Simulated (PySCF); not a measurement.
Dipole moment of molecules with a metal or metalloid centre, at PBE and at CAM-B3LYP.

Values in D, from PySCF. Where two bases are given, the first is that of PBE. CAM-B3LYP is a level with its own limits.

```
system                                           basis   PBE  CAM-B3LYP  PBE − CAM-B3LYP
-------------------------------------------  ---------  ----  ---------  ---------------
Hg(Cl)2 singlet                              def2-TZVP  0.00       0.00             0.00
F[SiH](F)C[SiH](Cl)Cl singlet                def2-TZVP  1.24       1.26            -0.02
Ti(Cl)3(OH) singlet                          def2-TZVP  2.93       3.03            -0.10
B(H)2(Et) singlet                            def2-TZVP  0.78       0.67             0.11
Sn(I)(Me) singlet                            def2-TZVP  2.60       3.00            -0.41
Be(H)(Me) singlet                            def2-TZVP  0.68       0.59             0.10
Ge(OH)2(OMe)2 singlet                        def2-TZVP  0.25       0.29            -0.05
Bi(F)(Br)2 singlet                           def2-TZVP  3.73       4.13            -0.41
Se(tBu)(OH) singlet                          def2-TZVP  1.87       2.04            -0.16
In(H)2(NHMe) singlet                         def2-TZVP  0.71       0.41             0.30
N[SiH2]O[SiH2]O[SiH2]F singlet               def2-TZVP  1.37       1.43            -0.06
In(Me)(SH)2 singlet                          def2-TZVP  2.35       2.47            -0.12
Ge(H)2(Br)(Et) singlet                       def2-TZVP  2.44       2.57            -0.13
CB(C)[SiH2][SiH](Cl)Cl singlet               def2-TZVP  1.81       2.01            -0.20
V(O)(Cl)3 singlet                            def2-TZVP  0.55       0.46             0.09
B(NMe2)(SiH3)2 singlet                        def2-SVP  3.79       3.64             0.15
B(CF3)2(Cl) singlet                          def2-TZVP  1.58       1.75            -0.17
Al(Me)(NHMe)2 singlet                         def2-SVP  0.67       0.62             0.05
Sn(NH2)(SH) singlet                          def2-TZVP  1.92       2.17            -0.25
In(F)(Cl)2(NH3) singlet                      def2-TZVP  5.90       6.00            -0.10
Mg(Et)(NMe2) singlet                          def2-SVP  2.48       2.90            -0.43
Cd(OH)(SMe) singlet                          def2-TZVP  1.94       2.01            -0.07
Si(H)2(Br)(Vi) singlet                       def2-TZVP  1.94       2.09            -0.15
C[SiH](C)[SiH2][Ge]([Cl])([Cl])[Cl] singlet   def2-SVP  4.00       4.31            -0.31
```

The mean difference from CAM-B3LYP is -0.10 D (median -0.10) and the mean absolute one 0.16 D (median 0.13); PBE lies above in 6 and below in 18 of 24 cases. It is closest for Hg(Cl)2 singlet (0.00), F[SiH](F)C[SiH](Cl)Cl singlet (-0.02), Ge(OH)2(OMe)2 singlet (-0.05) and furthest off for Mg(Et)(NMe2) singlet (-0.43), Sn(I)(Me) singlet (-0.41), Bi(F)(Br)2 singlet (-0.41).
